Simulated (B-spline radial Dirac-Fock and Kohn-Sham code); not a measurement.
## Total and shell-resolved photoionisation of Am

System: the Am atom, [Rn] 5f7 7s2.

Input of the calculation (task.json; shells as n, l, electrons):

```json
{"items": [{
  "Z": 95,
  "q": 0,
  "cfg": [[1, 0, 2], [2, 0, 2], [2, 1, 6], [3, 0, 2], [3, 1, 6], [3, 2, 10], [4, 0, 2], [4, 1, 6], [4, 2, 10], [4, 3, 14], [5, 0, 2], [5, 1, 6], [5, 2, 10], [5, 3, 7], [6, 0, 2], [6, 1, 6], [7, 0, 2]],
  "A": 243,
  "rrms": 5.9048,
  "do": ["binding", "quiet", "photo"],
  "hv": [86.6, 86.8, 192.0, 197.0, 207.0, 276.0, 277.0, 424.0, 461.0, 483.0, 700.0, 1800.0, 2120.0, 4310.0, 7180.0, 7240.0, 9520.0, 12000.0, 15300.0, 23600.0, 26000.0, 33000.0, 33400.0]
}]}
```

Launch: `python xray_run.py task.json out`

Calculated with a radial atomic solver, using the independent-particle Dirac-Slater model, thresholds from Dirac-Fock.

Computed thresholds (eV): K 124972.9, L1 23816.3, L2 22953.6, L3 18512.9, M1 6143.2, M2 5752.5, M3 4712.0, M4 4102.2, M5 3897.6, N1 1631.0, N2 1452.5, N3 1174.5, N4 891.2, N5 840.6, N6 465.8, N7 452.8, O1 376.0, O2 303.1, O3 236.0, O4 126.7, O5 116.6, O6 5.48, O7 4.30, P1 58.20, P2 35.03, P3 24.10, Q1 5.00.

| photon energy (eV) | total (b) | K (%) | L (%) | M (%) | N (%) | O (%) | P (%) | Q (%) | tabulated (b) |
| --- | --- | --- | --- | --- | --- | --- | --- | --- | --- |
| 86.6 | 1.155e+07 | – | – | – | – | 90.9 | 9.0 | 0.1 | – |
| 86.8 | 1.149e+07 | – | – | – | – | 90.9 | 9.0 | 0.1 | – |
| 192 | 1.409e+06 | – | – | – | – | 87.6 | 12.2 | 0.2 | – |
| 197 | 1.237e+06 | – | – | – | – | 86.5 | 13.2 | 0.3 | – |
| 207 | 975800 | – | – | – | – | 84.3 | 15.4 | 0.3 | – |
| 276 | 759700 | – | – | – | – | 87.1 | 12.6 | 0.3 | – |
| 277 | 757100 | – | – | – | – | 87.2 | 12.6 | 0.3 | – |
| 424 | 768500 | – | – | – | – | 92.9 | 6.9 | 0.2 | – |
| 461 | 813600 | – | – | – | 9.5 | 84.5 | 5.8 | 0.1 | – |
| 483 | 869300 | – | – | – | 17.5 | 77.2 | 5.1 | 0.1 | – |
| 700 | 4.199e+06 | – | – | – | 87.4 | 11.9 | 0.7 | 0.0 | – |
| 1800 | 1.057e+06 | – | – | – | 87.4 | 11.9 | 0.7 | 0.0 | 1.049e+06 |
| 2120 | 747400 | – | – | – | 86.7 | 12.6 | 0.7 | 0.0 | 738900 |
| 4310 | 493600 | – | – | 69.5 | 25.5 | 4.6 | 0.3 | 0.0 | 489300 |
| 7180 | 178200 | – | – | 75.3 | 20.2 | 4.1 | 0.4 | 0.0 | 177300 |
| 7240 | 174600 | – | – | 75.3 | 20.2 | 4.1 | 0.4 | 0.0 | 173700 |
| 9520 | 88220 | – | – | 75.2 | 20.1 | 4.3 | 0.4 | 0.0 | 87720 |
| 12000 | 49040 | – | – | 75.0 | 20.0 | 4.4 | 0.5 | 0.0 | 48730 |
| 15300 | 26300 | – | – | 74.8 | 20.0 | 4.6 | 0.5 | 0.0 | 26220 |
| 23600 | 27950 | – | 69.4 | 22.8 | 6.1 | 1.5 | 0.2 | 0.0 | 28160 |
| 26000 | 25270 | – | 73.7 | 19.6 | 5.3 | 1.3 | 0.2 | 0.0 | 25410 |
| 33000 | 13770 | – | 74.3 | 19.1 | 5.2 | 1.2 | 0.2 | 0.0 | 13800 |
| 33400 | 13350 | – | 74.3 | 19.1 | 5.1 | 1.2 | 0.2 | 0.0 | 13380 |

Tabulated values: Elam, Ravel and Sieber (2002) photoabsorption table (xraylib 4.2).

Run: 6.1 s of CPU time on 1 thread of Intel(R) Xeon(R) Platinum 8375C CPU @ 2.90GHz (shared host), peak memory 0.46 GiB.
